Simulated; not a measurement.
Input (CCSD(T)/6-31G*):

Input:
```yaml
crystal:
  periodic: [false, false, false]
  atoms:
    - {symbol: Ca, position_ang: [-0.00000000, -0.00000000, -0.60863799]}
    - {symbol: F, position_ang: [0.00000000, 0.00000000, 1.35252886]}
basis:
  gaussian:
    orbitals: 6-31G*
magnetization: {spin_polarized: true, initial_magnetization: 1}
correlation: {method: ccsd_t, electrons: outside_noble_gas}
```

Output:

```
WARN dft: RAYON_NUM_THREADS=1 ignored (pool sized by the plan → 1); use --threads N
Functional definition: HF
integrals: 0.03 GiB planned
481 factors; integrals over basis functions are off by at most 4.0e-4 eV
mean field: 0.10 GiB planned
mean field evaluation 1: about -21119.5171 eV, gradient 2.5e1 eV
mean field evaluation 2: about -21119.5277 eV, gradient 2.5e1 eV
mean field evaluation 4: about -21122.1013 eV, gradient 1.4e0 eV
mean field evaluation 8: about -21122.1591 eV, gradient 1.1e-1 eV
mean field evaluation 16: about -21122.1265 eV, gradient 6.7e-1 eV
mean field evaluation 32: about -21120.1730 eV, gradient 3.1e-4 eV
mean field evaluation 64: about -21120.1790 eV, gradient 1.0e-1 eV
mean field -21122.15961129 eV, -776.2250486007 hartree, gradient 9.9e-6 eV, S^2 0.750290; 3 other end points of the search recorded, 0 dependent functions left out
determinant -21122.15961129 eV, -776.2250486007 hartree, with singles and doubles -21127.43680691 eV, -776.4189819630 hartree
determinant -21120.17300336 eV, -776.1520421062 hartree, with singles and doubles -21125.45554031 eV, -776.3461717584 hartree
determinant -21119.74213821 eV, -776.1362081039 hartree, with singles and doubles -21125.07504306 eV, -776.3321887424 hartree
determinant -21119.08725186 eV, -776.1121414743 hartree, with singles and doubles -21124.38557036 eV, -776.3068510878 hartree
10 core orbitals not correlated, not the lowest: weight in the atoms' cores, before any rotation towards them, 0.774 or more for the frozen orbitals, at most 0.222 for the correlated occupied ones
reference -21122.15961129 eV, -776.2250486007 hartree; 5, 4 occupied and 35, 36 virtual orbitals, 481 factors
second order -5.32017055 eV of doubles, -0.00000000 eV of singles
coupled cluster: 0.10 GiB planned
cycle   1  -5.27713934 eV  change   -5.0e-2 eV  update   1.7e-2
cycle   2  -5.28896787 eV  change   -1.2e-2 eV  update   5.6e-3
cycle   3  -5.28925778 eV  change   -2.9e-4 eV  update   3.5e-3
cycle   4  -5.29057636 eV  change   -1.3e-3 eV  update   1.2e-3
cycle   5  -5.29037140 eV  change    2.0e-4 eV  update   5.9e-4
cycle   6  -5.29040984 eV  change   -3.8e-5 eV  update   2.2e-4
cycle   7  -5.29043284 eV  change   -2.3e-5 eV  update   9.9e-5
cycle   8  -5.29042100 eV  change    1.2e-5 eV  update   3.5e-5
cycle   9  -5.29042658 eV  change   -5.6e-6 eV  update   1.3e-5
cycle  10  -5.29042715 eV  change   -5.8e-7 eV  update   4.1e-6
perturbative correction -0.09683210 eV, -0.0035585142 hartree
Total energy: -21127.54687054 eV, -776.4230267268 hartree
```
